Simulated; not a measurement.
The curium ion Cm58+, configuration [Kr] 4d2. Method: non-relativistic Kohn-Sham, TPSS, spin-polarised, spherical densities, point nucleus; open shells are filled with parallel spins first (spin-orbit coupling, left out, can overturn this in heavy ions); meta-GGA in the generalised Kohn-Sham scheme; relativity is left out, which matters for an element this heavy; computed with a radial shooting solver on a logarithmic mesh with Libxc functionals.

Normalised radial functions P(r) = r R(r), r in bohr:

r,3d up,4s down,4d up
0.0005213,0.0000,0.0901,0.0000
0.0006627,0.0000,0.1129,0.0000
0.0008425,0.0000,0.1411,0.0000
0.001071,0.0001,0.1753,0.0000
0.001351,0.0001,0.2150,0.0001
0.001717,0.0003,0.2635,0.0002
0.002183,0.0005,0.3195,0.0003
0.002775,0.0011,0.3820,0.0007
0.003528,0.0021,0.4484,0.0014
0.004485,0.0042,0.5135,0.0028
0.005656,0.0081,0.5668,0.0054
0.00719,0.0159,0.5986,0.0106
0.00914,0.0308,0.5882,0.0204
0.01162,0.0585,0.5124,0.0388
0.01477,0.1090,0.3485,0.0721
0.01878,0.1979,0.0837,0.1305
0.02368,0.3417,-0.2551,0.2243
0.0301,0.5780,-0.6323,0.3764
0.03827,0.9304,-0.9159,0.5971
0.04865,1.4073,-0.9376,0.8806
0.06185,1.9715,-0.5555,1.1776
0.07862,2.5126,0.2094,1.3715
0.09995,2.8490,1.0438,1.2820
0.126,2.8043,1.3848,0.7662
0.1602,2.3142,0.8034,-0.2143
0.2037,1.5313,-0.5780,-1.3449
0.259,0.7698,-1.8733,-2.0748
0.3292,0.2742,-2.1611,-1.9948
0.4185,0.0631,-1.4542,-1.2782
0.5278,0.0090,-0.6076,-0.5451
0.6709,0.0006,-0.1394,-0.1348
0.8529,0.0000,-0.0159,-0.0174

3d up: eigenvalue -7214.8 eV, 0 radial nodes, <r> = 0.131 bohr, 90 % of the charge inside 0.201 bohr. 4s down: eigenvalue -3924.9 eV, 3 radial nodes at r = 0.0200, 0.0742, 0.186 bohr, <r> = 0.310 bohr, 90 % of the charge inside 0.436 bohr. 4d up: eigenvalue -3574.8 eV, 1 radial node at r = 0.153 bohr, <r> = 0.291 bohr, 90 % of the charge inside 0.422 bohr.

Timing: the calculation behind this took 0.12 s (wall time) on one thread (processor not recorded).
